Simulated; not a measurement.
Species: CH$_{4}$N, SMILES `C[NH+]` (charge 1, multiplicity 3).

### Question
Give a relaxed geometry from PBE0-D3(BJ)/def2-TZVP.

### Answer
Several could match; the one computed here: the end point of this relaxation (other conformers can exist; outside a Z-matrix the atoms follow the SMILES, hydrogens last).
Z-matrix (Å, degrees):
```
C
N 1 1.3593
H 2 1.0253 1 148.25
H 1 1.1046 2 109.94 3 -179.86
H 1 1.1084 4 108.77 2 119.94
H 1 1.1084 4 108.77 5 120.13
```
